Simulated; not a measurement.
All-electron atom: Bi5+ in [Xe] 4f14 5d10. All-electron calculation, scalar-relativistic Kohn-Sham, r2SCAN, spin-polarised, spherical densities, finite nucleus; meta-GGA in the generalised Kohn-Sham scheme; Fermi nuclear charge, rms radius 5.5211 fm. Program: a radial shooting solver on a logarithmic mesh with Libxc functionals.

Local quantities along the radius. ELF = 1/(1 + alpha^2) is the electron localisation function; alpha = (tau - tau_W)/tau_unif compares the Pauli kinetic energy density with that of the uniform gas (summed over spins); r v_xc is r times the local exchange-correlation potential of spin up (hartree bohr, multiplicative part alone); -r V(r) is the screened charge that the Kohn-Sham potential of spin up presents (atomic units). tau is taken from the large components.

r (bohr)    ELF    alpha    r v_xc  -r V(r)
0.000803  1.000  0.02113   -0.1434    82.63
0.00092   1.000  0.02183   -0.1532    82.56
0.001063  0.999  0.02275   -0.1652    82.48
0.001217  0.999  0.02382   -0.1781    82.40
0.001395  0.999  0.02513   -0.1926    82.30
0.001611  0.999  0.02683   -0.2099    82.18
0.001845  0.999  0.02881   -0.2280    82.05
0.002114  0.999  0.03127   -0.2481    81.90
0.002442  0.999  0.03454   -0.2714    81.72
0.002797  0.999  0.03845   -0.2954    81.53
0.00323   0.998  0.04378   -0.3230    81.30
0.003701  0.997  0.05032   -0.3509    81.05
0.00424   0.997  0.05891   -0.3806    80.76
0.004897  0.995  0.07118   -0.4139    80.41
0.00561   0.992  0.08712   -0.4469    80.04
0.006428  0.988   0.1093   -0.4814    79.63
0.007423  0.980   0.1431   -0.5197    79.13
0.008505  0.965   0.1899   -0.5576    78.60
0.009822  0.935   0.2641   -0.5985    77.98
0.01125   0.880   0.3695   -0.6322    77.31
0.01289   0.784   0.5243   -0.6445    76.55
0.01489   0.637   0.7554   -0.6129    75.60
0.01706   0.487    1.026   -0.5702    74.59
0.0197    0.373    1.296   -0.5846    73.48
0.02257   0.333    1.414   -0.6642    72.37
0.02586   0.362    1.326   -0.6984    71.09
0.02986   0.460    1.083   -0.7760    69.63
0.03421   0.584   0.8448   -0.8976    68.16
0.0392    0.686   0.6766   -0.9865    66.51
0.04527   0.739   0.5941    -1.050    64.58
0.05186   0.729   0.6092    -1.084    62.60
0.0599    0.646   0.7410    -1.090    60.32
0.06862   0.505   0.9903    -1.043    57.98
0.07862   0.380    1.279    -1.028    55.52
0.0908    0.354    1.349   -0.9936    52.72
0.104     0.449    1.108    -1.211    50.17
0.1192    0.597   0.8212    -1.394    47.45
0.1376    0.701   0.6538    -1.507    44.40
0.1577    0.701   0.6536    -1.502    41.37
0.1821    0.570   0.8680    -1.400    38.05
0.2086    0.368    1.311    -1.258    34.86
0.239     0.286    1.580    -1.103    31.60
0.2761    0.411    1.198    -1.465    28.63
0.3163    0.609   0.8014    -1.695    25.74
0.3653    0.713   0.6341    -1.823    22.73
0.4185    0.702   0.6522    -1.764    20.00
0.4794    0.591   0.8315    -1.626    17.52
0.5537    0.401    1.222    -1.384    15.12
0.6344    0.302    1.521    -1.335    13.26
0.7268    0.376    1.288    -1.366    11.65
0.8394    0.575   0.8602    -1.499    10.24
0.9616    0.690   0.6696    -1.498    9.015
1.111     0.700   0.6552    -1.472    7.990
1.272     0.632   0.7635    -1.369    7.228
1.458     0.502   0.9951    -1.169    6.607
1.684     0.323    1.447   -0.8639    6.053
1.929     0.166    2.240   -0.6418    5.716
2.21      0.065    3.805   -0.4792    5.504
2.552     0.017    7.551   -0.3668    5.373
2.924     0.004    16.70   -0.2522    5.254
3.377     0.000    46.66   -0.1453    5.146
3.869     0.000    151.4  -0.07198    5.072

On this mesh the ELF has minima near r = 0.023, 0.091, 0.24, 0.63 bohr, which separate the shells, and maxima near 0.045 (0.74), 0.16 (0.70), 0.37 (0.71), 1.1 (0.70).

Timing: the calculation behind this needed 0.3 s of wall time on one thread (processor not recorded).
